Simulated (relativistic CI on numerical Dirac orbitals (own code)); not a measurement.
# Electric-dipole lines of Ds84+

These numbers are calculated, not measured: Dirac-Coulomb-Breit CI, separate exchange-only KLI orbitals for each configuration, model QED, unscaled Slater integrals (own radial code, finite nucleus).

CI space (outside the closed core [Ne]): 3s2 3p6 3d8, 3s2 3p5 3d9, 3s2 3p4 3d10, 3s 3p6 3d9, 3p6 3d10, 3s 3p5 3d10, 3s2 3p6 3d7 4s, 3s2 3p6 3d7 4p, 3s2 3p6 3d7 4d, 3s2 3p4 3d9 4s, 3s2 3p5 3d8 4s, 3s2 3p6 3d7 4f, 3s2 3p6 3d6 4s2, 3s2 3p4 3d9 4p, 3s2 3p5 3d8 4p, 3s2 3p4 3d9 4d. Levels of other configurations are missing.

| λ vac (Å) | Lower | Upper | A (s⁻¹) | log gf | S velocity/length |
| --- | --- | --- | --- | --- | --- |
| 2.4365 | 3s2 3p6 3d8 3F_4 [1] | 3s2 3p5 3d8 4s 3D°_3 [112] | 1.63e+14 | 0.01 | 0.97 |
| 2.4497 | 3s2 3p6 3d8 1G_4 [6] | 3s2 3p5 3d8 4s 1G°_4 [190] | 2.44e+14 | 0.30 | 0.97 |
| 2.4501 | 3s2 3p6 3d8 3F_3 [4] | 3s2 3p5 3d8 4s 3D°_2 [175] | 2.24e+14 | 0.00 | 0.96 |
| 2.4558 | 3s2 3p6 3d8 3F_4 [1] | 3s2 3p5 3d8 4s 3F°_4 [97] | 2.15e+14 | 0.24 | 0.96 |
| 2.4589 | 3s2 3p6 3d8 1G_4 [6] | 3s2 3p5 3d8 4s 1H°_5 [179] | 2.13e+14 | 0.33 | 0.96 |
| 2.4613 | 3s2 3p6 3d8 3F_4 [1] | 3s2 3p5 3d8 4s 5F°_5 [94] | 6.91e+13 | -0.16 | 0.96 |
| 2.4613 | 3s2 3p6 3d8 3F_3 [4] | 3s2 3p5 3d8 4s 3G°_4 [168] | 1.61e+14 | 0.12 | 0.96 |
| 2.4659 | 3s2 3p6 3d8 1D_2 [2] | 3s2 3p5 3d8 4s 3D°_3 [96] | 1.46e+14 | -0.03 | 0.95 |
| 2.4687 | 3s2 3p6 3d8 3F_4 [1] | 3s2 3p5 3d8 4s 3G°_5 [91] | 1.65e+14 | 0.22 | 0.95 |
| 2.6739 | 3s2 3p6 3d8 3F_4 [1] | 3s2 3p6 3d7 4p 3G°_5 [67] | 8.03e+13 | -0.02 | 0.99 |
| 2.6817 | 3s2 3p6 3d8 3F_4 [1] | 3s2 3p6 3d7 4p 3F°_4 [61] | 6.47e+13 | -0.20 | 0.99 |
| 3.9338 | 3s2 3p6 3d8 3F_3 [4] | 3s2 3p5 3d9 3F°_3 [21] | 5.33e+13 | -0.06 | 0.92 |
| 3.9411 | 3s2 3p5 3d9 3F°_3 [15] | 3s2 3p4 3d10 1D_2 [75] | 2.04e+14 | 0.38 | 0.97 |
| 3.9616 | 3s2 3p6 3d8 1G_4 [6] | 3s2 3p5 3d9 3F°_3 [21] | 1.34e+14 | 0.34 | 0.91 |
| 4.1798 | 3s2 3p5 3d9 3F°_4 [10] | 3s 3p6 3d9 3D_3 [29] | 1.35e+14 | 0.39 | 0.98 |
| 10.412 | 3s2 3p6 3d7 4p 3F°_4 [32] | 3s2 3p6 3d7 4d 3D_3 [157] | 3.79e+13 | 0.64 | 0.96 |
| 10.457 | 3s2 3p6 3d7 4p 3F°_4 [32] | 3s2 3p6 3d7 4d 3F_4 [156] | 2.17e+13 | 0.51 | 1.00 |
| 10.518 | 3s2 3p6 3d7 4p 3G°_5 [33] | 3s2 3p6 3d7 4d 3G_5 [155] | 1.88e+13 | 0.54 | 1.00 |
| 10.528 | 3s2 3p6 3d7 4p 3F°_3 [37] | 3s2 3p6 3d7 4d 3G_4 [162] | 2.62e+13 | 0.59 | 1.02 |
| 10.552 | 3s2 3p6 3d7 4p 3G°_5 [33] | 3s2 3p6 3d7 4d 3H_6 [154] | 2.52e+13 | 0.74 | 1.03 |
| 10.862 | 3s2 3p6 3d7 4s 3F_4 [23] | 3s2 3p6 3d7 4p 3D°_3 [123] | 3.24e+13 | 0.60 | 0.94 |
| 10.901 | 3s2 3p6 3d7 4s 5F_5 [22] | 3s2 3p6 3d7 4p 3F°_4 [121] | 1.60e+13 | 0.41 | 0.93 |
| 10.966 | 3s2 3p6 3d7 4s 3F_4 [23] | 3s2 3p6 3d7 4p 3F°_4 [121] | 1.71e+13 | 0.44 | 1.00 |
| 11.059 | 3s2 3p6 3d7 4s 5F_5 [22] | 3s2 3p6 3d7 4p 3G°_5 [118] | 1.92e+13 | 0.59 | 1.00 |
| 11.094 | 3s2 3p6 3d7 4s 3P_2 [25] | 3s2 3p6 3d7 4p 3D°_3 [122] | 2.20e+13 | 0.45 | 1.03 |
| 11.099 | 3s2 3p6 3d7 4s 3D_3 [27] | 3s2 3p6 3d7 4p 3F°_4 [128] | 2.25e+13 | 0.57 | 1.04 |
| 11.128 | 3s2 3p6 3d7 4s 5F_4 [38] | 3s2 3p6 3d7 4p 5G°_5 [196] | 2.02e+13 | 0.62 | 1.04 |
| 11.139 | 3s2 3p6 3d7 4s 5F_5 [22] | 3s2 3p6 3d7 4p 5G°_6 [114] | 2.25e+13 | 0.74 | 1.05 |
| 11.151 | 3s2 3p6 3d7 4s 5F_5 [40] | 3s2 3p6 3d7 4p 5G°_6 [200] | 2.20e+13 | 0.73 | 1.05 |
| 11.194 | 3s2 3p6 3d8 3F_4 [1] | 3s2 3p5 3d9 3D°_3 [12] | 1.18e+13 | 0.19 | 0.79 |

Terms are leading LS components. Brackets give the number of a level in order of energy, since labels repeat. The list gives strong lines, with weight on those to low levels, among the lowest 200 of 1385 levels, so that lines to higher ones, which can be the strongest, are missing. Levels whose partners in the same complex of configurations lie outside the list can be far off, and so can their lines. Rates are taken at the computed energies, electric ones in the length gauge. A velocity-to-length ratio far from 1 marks an uncertain rate.

At this charge energies of transitions that change n are usually good to better than 1 %, and those within a shell (Δn = 0) to a few per cent.

LS names give the leading component of a level, which can be under half, so a name can repeat, a term be missing and a line seem to break the LS rules.

Timing: the calculation behind this took 0.68 s of wall time on one thread (processor not recorded).
